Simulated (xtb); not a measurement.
(Z)-1,3,3-trifluoroprop-1-ene (C3H3F3), SMILES C(=C/F)/C(F)F. All values are semi-empirical tight-binding results from xtb (GFN2-xTB unless named), good for trends rather than for accurate numbers. Geometry: GFN2-xTB. Other conformers were not sampled.

Optimised geometry:

```xyz
9

F     -2.0760    -0.7347     0.0000
C     -1.6179     0.5180     0.0000
C     -0.3285     0.8023     0.0000
C      0.7470    -0.2411     0.0000
F      1.5517    -0.0923     1.0829
F      1.5517    -0.0923    -1.0829
H     -2.4174     1.2443     0.0000
H      0.0050     1.8266     0.0000
H      0.3611    -1.2711     0.0000
```
Charge 0, spin multiplicity 1.

```yaml
point_group_as_xtb_finds_it: Cs
orbital_gap: 5.21 eV
dipole_moment: 2.78 D
zero_point_energy: 34.6 kcal/mol
G − E(el) at 298.15 K (modified RRHO): 15.7 kcal/mol
static polarisability (D4 model): 41.9 bohr³
solvation energy, GFN2-xTB/ALPB(water): -3.1 kcal/mol
solvation energy, GFN2-xTB/ALPB(dmso): -4.2 kcal/mol
```

Task: Give the IR lines (harmonic; lines under 4 % of the strongest left out, lines within 3 cm⁻¹ merged). (An estimate is asked for; the answer gives what the named calculation found.)

Result: ν (cm⁻¹): 405 (w), 506 (w), 656 (w), 975 (w), 1011 (vs), 1072 (vs), 1105 (m), 1188 (w), 1251 (w), 1321 (w), 1719 (m), 2908 (w) (against the strongest line: vs over 80 %, s over 45 %, m over 15 %, w over 4 %, vw less)

Computed atomic charges and the Wiberg bond orders between heavy atoms:
charges (e) F1 -0.19, C2 0.13, C3 -0.07, C4 0.31, F5 -0.22, F6 -0.22, H7 0.08, H8 0.10, H9 0.08. Bond orders F1–C2 1.00, C2–C3 1.89, C3–C4 0.99, C4–F5 0.94, C4–F6 0.94.
